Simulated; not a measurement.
Results of a calculation; reference values are marked as such.
Numerical settings for neutral hassium, [Rn] 5f14 6d6 7s2. Code: a radial shooting solver on a logarithmic mesh with Libxc functionals. Model: scalar-relativistic Kohn-Sham, PBE, spin-polarised, spherical densities, finite nucleus; open shells are filled with parallel spins first (spin-orbit coupling, left out, can overturn this in heavy ions); Fermi nuclear charge, rms radius 5.97 fm (estimated from 0.836 A^(1/3) + 0.57 fm). The defaults (mesh step 0.008 in ln r, mesh end at 40 bohr or more with all orbitals vanishing there, Anderson mixing 0.5 over 9 steps, residual threshold near 1e-9 with the energy settled to 1e-9 hartree or 1e-11 of itself, here a cap of 81 iterations) give E = -42525.224 hartree and 6d at -3.865 eV in 15 iterations. Run on one thread of a shared host, so times are rough (Intel(R) Xeon(R) 6975P-C): 0.31 s of CPU time, 0.31 s wall, 15 iterations on 2440 mesh points. Changes against that run (0 stands for a change within the tolerance of the run):

setting                     iterations         converged  E (mhartree)  e(6d) (meV)  CPU (s)
mesh step in ln r 0.02              15               yes      +0.00453            0     0.14
mesh step in ln r 0.005             15               yes             0            0      0.5
mesh step in ln r 0.003             16               yes             0            0     0.84
mesh end (bohr) 2                   14  level above zero     +2.26e+04    +8.55e+04     0.26
mesh end (bohr) 12                  15               yes       +0.0103        +1.28      0.3
residual threshold 0.001            10               yes             0       -0.943     0.24
residual threshold 1e-05            11               yes             0      -0.0389     0.27
mixing 2.5                          18               yes             0            0     0.36
linear mixing, mixing 0.2           81                no             0            0      1.3
linear mixing, mixing 0.05          81                no           -85        -74.3      1.7
mixing history 20                   18               yes             0            0     0.36
iteration cap 3                      3                no          -997         -589      0.1

Settled on a wrong energy, with an occupied level pushed above zero by the early mesh end: mesh end (bohr) 2 (+22.6 hartree). Apart from these: no run marked as converged misses the energy by more than 1 mhartree. A mesh that ends early acts as a hard wall.
